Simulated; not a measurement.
Basis sets compared for Cu(PH3)(NCS) (CH3CuNPS). Total charge 0; singlet. Geometry PBE-D4/def2-SVP. The program on 4 threads of Arm Neoverse V2 on a shared host; times are rough, and most runs start from earlier orbitals.

Cartesian coordinates in Å:
```
Cu -0.0860 -0.0972 -0.0952
P 1.0842 1.1791 1.1766
H 2.2117 0.6381 1.8732
H 0.4600 1.8284 2.2893
H 1.7317 2.3272 0.6183
N -1.0682 -1.1668 -1.1627
C -1.7276 -1.8795 -1.8751
S -2.6058 -2.8292 -2.8243
```

The 6-31G sets use Cartesian d functions.

Binding counts from free atoms (Cu doublet, P quartet, H doublet, N quartet, C triplet, S triplet) in the same basis, without a counterpoise term.

```tsv
level	functions	energy (Eh)	HOMO (eV)	LUMO (eV)	binding per atom (eV)	wall time
HF/6-31G	79	-2470.8264	-8.07	1.63	1.84	0.45 s
HF/def2-TZVP	199	-2471.3523	-8.20	1.37	2.12	1.9 s
PBE-D4/def2-SVP	110	-2473.5537	-4.65	-1.73	3.66	0.95 s
PBE-D4/def2-TZVP	199	-2474.1732	-4.99	-2.16	3.61	1.8 s
r2SCAN-D4/def2-TZVP	199	-2474.7312	-5.19	-1.96	3.50	3.9 s
PBE0-D4/def2-SVP	110	-2473.6122	-5.65	-0.92	3.48	1.3 s
PBE0-D4/def2-TZVP	199	-2474.2186	-5.95	-1.35	3.45	3.1 s
```

Task: Estimate the rows for PBE-D4/def2-TZVPD, r2SCAN-D4/def2-TZVPD, PBE0-D4/def2-TZVPD.

Result: 
```tsv
level	functions	energy (Eh)	HOMO (eV)	LUMO (eV)	binding per atom (eV)	wall time
PBE-D4/def2-TZVPD	238	-2474.1764	-5.09	-2.28	3.61	2.6 s
r2SCAN-D4/def2-TZVPD	238	-2474.7336	-5.26	-2.07	3.50	6 s
PBE0-D4/def2-TZVPD	238	-2474.2213	-6.03	-1.51	3.45	4 s
```
